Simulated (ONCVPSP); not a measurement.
## Pseudopotentials across the periodic table

Generated with ld1.x 7.5 (TM, RRKJ, ultrasoft, PAW), atompaw 4.2 or ONCVPSP 4.0.1. The cutoff is in Ry: for ld1.x and atompaw files where the sum of valence levels is converged to 10 mRy in a Bessel basis, for ONCV files where the hardest occupied wave has 1 mHa per electron of residual kinetic energy. The error is the largest all-electron minus pseudo excitation energy over each file’s own four to seven test configurations (ionisations up to +4, promotions, holes and added fractions of an electron), all of which were solved. The labels leave out finer settings (local radius, basis sizes, second energies), which also bear on the numbers. Spin-polarised tests are not counted. The rows are a selection from randomly drawn settings: files with unsolved tests, undetermined cutoffs or missed reference levels are left out.

A true bound ghost makes a file unfit for plane-wave use even where its test errors are small: the radial tests pick states by their node count and pass the ghost by.

```csv
element,potential,cutoff (Ry),largest error (meV),bound ghosts
Sc,"ONCV, PBE, scalar-relativistic, rc 2.10/2.20/1.30 (spd), local smoothed, core correction no, reference 3s2 3p6 3d1 4s1 4p1, qcut 5.9/5.8/7.8, projectors 2/2/2",139,-2.3,none
Ni,"ONCV, LDA (Perdew-Wang 92), scalar-relativistic, rc 0.95/1.25/0.90 (spd), local smoothed, core correction yes, reference 3s2 3p6 3d8 4s2, qcut 12.1/9.4/18, projectors 2/1/2",236,-4.8,none
Ta,"ONCV, PBEsol, scalar-relativistic, rc 1.50/1.45/2.45 (spd), local smoothed, core correction yes, reference 5s2 5p6 5d3 6s2, qcut 7.8/4.6/7.4, projectors 2/2/2",84,-9.8,none
Ir,"ONCV, LDA (Perdew-Zunger), scalar-relativistic, rc 1.50/1.35/2.35 (spd), local smoothed, core correction no, reference 5s2 5p6 5d7, qcut 8.8/8.3/6.1, projectors 2/2/2",62,+101,none
Pt,"ONCV, LDA (Perdew-Zunger), scalar-relativistic, rc 1.55/1.50/2.15/2.40 (spdf), local smoothed, core correction yes, reference 5s2 5p6 5d9 6s1, qcut 8.6/10.5/6.1/4.8, projectors 3/2/2/3",69,+9.8,none
Fm,"ONCV, LDA (Perdew-Zunger), fully relativistic, rc 2.05/2.65/2.05/1.10 (spdf), local smoothed, core correction yes, reference 5f12 6s2 6p6 7s1 7p1, qcut 5.4/6.5/4/18.4, projectors 2/2/2/3",202,-5.3,"s, p3/2, d5/2, p1/2"
Lr,"ONCV, PBE, scalar-relativistic, rc 1.70/2.05/1.75/1.50 (spdf), local smoothed, core correction yes, reference 5f14 6s2 6p6 7s2, qcut 7.6/7.4/5.5/13.7, projectors 2/2/1/1",131,-125,none
```

Question: Fill in the row for Ca: ONCV, PBE, scalar-relativistic, rc 1.80/1.40/1.40 (spd), local d, core correction yes, reference 3s2 3p6 4s2, qcut 6.2/9.6/6.5, projectors 4/2/0.

Answer: cutoff 44 Ry, largest error -3.8 meV, bound ghosts: none.

Question: Fill in the row for K: ONCV, PBEsol, scalar-relativistic, rc 1.30/2.30/2.35 (spd), local smoothed, core correction yes, reference 3s2 3p6 4p1, qcut 5.9/7.6/4.8, projectors 2/2/2.

Answer: cutoff 59 Ry, largest error +0.2 meV, bound ghosts: none.

Run times: 9 timed runs behind this took 3.8 to 13 s of wall time each (median 5.7 s), on one thread (processor not recorded).
